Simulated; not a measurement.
Polarisability of neutral radium, [Rn] 7s2, at imaginary frequency. Method: scalar-relativistic Kohn-Sham, LDA (Slater exchange, Perdew-Wang correlation), spin-polarised, spherical densities, finite nucleus; Fermi nuclear charge, rms radius 5.7211 fm; computed with a radial shooting solver on a logarithmic mesh with Libxc functionals. Response by self-consistent Sternheimer equations with the Hartree and adiabatic LDA kernel, the relativistic mass of each level held fixed and spin-orbit coupling left out.

w (hartree)  alpha1(iw) (bohr^3)  alpha2(iw) (bohr^5)
0.00266                    218.2                 6985
0.0143                     214.5                 6825
0.0360                     196.0                 6076
0.0697                     154.2                 4575
0.118                      102.6                 2956
0.186                      62.11                 1750
0.280                      37.34                991.1
0.413                      23.21                548.1
0.605                      14.72                297.6
0.892                      9.135                156.8
1.35                       5.332                77.98
2.12                       2.860                35.07
3.59                       1.351                13.42
6.94                      0.4938                3.913
17.5                      0.1118               0.6592

Static values: alpha1 = 218.4 bohr^3 (32.36 angstrom^3; uncoupled 377.9), alpha2 = 6990 bohr^5, alpha3 = 188400 bohr^7. C6 = 4159, C8 = 619100, triple-dipole C9 = 647100 atomic units. One-pole (London) frequency 4 C6 / (3 alpha1^2) = 0.116 hartree, against 0.126 for minus the highest occupied eigenvalue. Recommended static value: 246 bohr^3 (Schwerdtfeger and Nagle, 2023 table).

Timing: the run behind this took 2.3 s on one thread (processor not recorded).
